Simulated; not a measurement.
Program: an electronic-structure code. Geometries: PBE0-D4/def2-TZVP. ΔE: electronic, gas phase. CCSD(T)/CBS adds triple-zeta CCSD(T) − MP2 to the extrapolated MP2 energy (def2 sets, frozen cores). Functionals use def2-TZVPP. B3LYP here is the variant with VWN-RPA as its local correlation; programs differ in this. HSE06 is defined as in plane-wave codes. Each species was taken in one conformer, which may not be the lowest.

Reaction (substitution at a C–C bond): `CC#CCCCCC` + `CPC` → `CCP(C)C` + `CC#CCCC`

`CC#CCCCCC`:

Cartesian coordinates in Å:
```
C 3.204 0.720 1.844
C 1.759 0.624 1.752
C 0.561 0.550 1.679
C -0.885 0.435 1.570
C -1.338 -0.830 0.833
C -0.775 -0.972 -0.573
C -1.171 0.144 -1.526
C -0.658 -0.086 -2.937
H 3.689 0.127 1.065
H 3.537 1.755 1.731
H 3.562 0.358 2.811
H -1.324 0.442 2.574
H -1.278 1.323 1.064
H -1.048 -1.702 1.427
H -2.433 -0.825 0.794
H 0.318 -1.025 -0.515
H -1.108 -1.930 -0.988
H -0.786 1.100 -1.155
H -2.264 0.239 -1.541
H 0.433 -0.157 -2.949
H -0.945 0.727 -3.608
H -1.053 -1.017 -3.353
```

`CPC`:

Z-matrix (Å, degrees):
```
C
P 1 1.844
H 1 1.092 2 109.3
H 1 1.092 2 113.1 3 121.7
H 1 1.092 2 108.8 3 -117.2
C 2 1.844 1 100.2 3 -169.4
H 2 1.422 1 97.1 3 -70.8
H 6 1.092 2 113.1 1 47.6
H 6 1.092 2 108.8 1 -73.4
H 6 1.092 2 109.3 1 169.4
```

`CCP(C)C`:

```xyz
16

C     0.873   -1.992   -0.362
C    -0.326   -1.067   -0.226
P     0.038    0.665   -0.755
C    -1.559    1.451   -0.291
C     1.066    1.223    0.665
H     0.610   -3.021   -0.104
H     1.690   -1.689    0.299
H     1.258   -1.991   -1.384
H    -0.702   -1.066    0.804
H    -1.144   -1.420   -0.863
H    -1.478    2.534   -0.404
H    -2.345    1.105   -0.965
H    -1.850    1.224    0.739
H     0.600    0.996    1.629
H     1.221    2.302    0.594
H     2.048    0.748    0.623
```

`CC#CCCC`:

Cartesian coordinates in Å:
```
C -1.233 2.742 0.809
C -0.918 1.328 0.725
C -0.664 0.155 0.658
C -0.328 -1.258 0.566
C 1.033 -1.515 -0.086
C 1.106 -1.031 -1.522
H -0.714 3.308 0.032
H -2.306 2.914 0.686
H -0.937 3.156 1.777
H -0.343 -1.696 1.569
H -1.107 -1.776 -0.007
H 1.235 -2.590 -0.042
H 1.808 -1.025 0.513
H 2.090 -1.223 -1.955
H 0.362 -1.535 -2.145
H 0.915 0.043 -1.580
```

| level | ΔE (kcal/mol) | difference from CCSD(T)/CBS |
| --- | --- | --- |
| LDA (SPW92) | -5.0 | 0.4 |
| PBE-D4 | -5.7 | -0.3 |
| revPBE-D4 | -6.1 | -0.7 |
| BLYP-D4 | -5.9 | -0.5 |
| r2SCAN-D4 | -5.7 | -0.3 |
| PBE0-D4 | -5.4 | 0.0 |
| B3LYP-D4 | -5.5 | -0.1 |
| r2SCANh-D4 | -5.5 | -0.1 |
| r2SCAN0-D4 | -5.4 | 0.0 |
| CAM-B3LYP-D4 | -4.9 | 0.5 |
| ωB97X-V | -4.8 | 0.6 |
| ωB97M-V | -5.2 | 0.2 |
| B2PLYP | -5.1 | 0.3 |
| PBE-QIDH | -5.2 | 0.2 |
| PBE | -5.4 | 0.0 |
| revPBE | -5.4 | 0.0 |
| BLYP | -5.0 | 0.4 |
| PBE0 | -5.1 | 0.3 |
| B3LYP | -4.8 | 0.6 |
| r2SCANh | -5.6 | -0.2 |
| r2SCAN0 | -5.4 | 0.0 |
| HSE06 | -5.1 | 0.3 |
| BHLYP | -4.5 | 0.9 |
| CAM-B3LYP | -4.6 | 0.8 |
| LC-ωPBE | -5.0 | 0.4 |
| RPA@PBE/def2-TZVPP | -3.7 | 1.7 |
| HF/def2-SVP | -2.0 | 3.4 |
| MP2/def2-SVP | -2.8 | 2.6 |
| CCSD/def2-SVP | -1.9 | 3.5 |
| HF/def2-TZVPP | -3.7 | 1.7 |
| MP2/def2-TZVPP | -5.5 | -0.1 |
| SCS-MP2/def2-TZVPP | -4.9 | 0.5 |
| CCSD/def2-TZVPP | -4.3 | 1.1 |
| CCSD(T)/def2-TZVPP | -4.6 | 0.8 |
| HF/def2-QZVPP | -3.8 | 1.6 |
| MP2/def2-QZVPP | -6.0 | -0.6 |
| SCS-MP2/def2-QZVPP | -5.3 | 0.1 |
| HF/CBS(def2) | -3.8 | 1.6 |
| MP2/CBS(def2) | -6.3 | -0.9 |
| CCSD/CBS(def2) | -5.1 | 0.3 |
| CCSD(T)/CBS | -5.4 | 0 |

Largest T1 diagnostic among the species: 0.010.

At CCSD(T), def2-SVP lies +3.4 kcal/mol from the extrapolated value and def2-TZVPP +0.8 kcal/mol. In def2-TZVPP, CCSD(T) changes the Hartree–Fock value by −0.9 kcal/mol (the triples alone add −0.3 kcal/mol) and MP2 changes it by −1.8 kcal/mol. Leaving LDA and LC-ωPBE aside and taking each functional with its dispersion term where it has one, the values spread over 1.3 kcal/mol, from revPBE-D4 to ωB97X-V.

CCSD(T)/CBS has its own doubt, a few kJ/mol and more with outer-core shells, so smaller differences from it don't rank the levels.

Wall-clock times of runs on species here (10 to 22 atoms): revPBE-D4/def2-TZVPP single point (4 runs), 1.1 to 6 s each on 2 to 4 threads, plus one NVIDIA H100 GPU for 2 of the runs; CAM-B3LYP-D4/def2-TZVPP single point (4 runs), 1.6 to 9.5 s each on 2 to 4 threads, plus one NVIDIA H100 GPU for 2 of the runs; CCSD(T)/def2-SVP single point (4 runs), 1 to 10 s each on 2 to 4 threads, plus one NVIDIA H100 GPU for 2 of the runs; r2SCAN0-D4/def2-TZVPP single point (4 runs), 2.3 to 9 s each on 2 to 4 threads, plus one NVIDIA H100 GPU for 2 of the runs; MP2/def2-QZVPP single point (4 runs), 9 to 38 s each on 2 to 4 threads, plus one NVIDIA H100 GPU for 2 of the runs; PBE0-D4/def2-TZVP vibrational analysis (3 runs), 53 s to 4.2 min each on 2 to 4 threads, plus one NVIDIA H100 GPU for one of the runs. They ran on various AMD EPYC and Arm Neoverse processors. The hosts and some GPUs were shared, so the times are rough. The program was a development build.
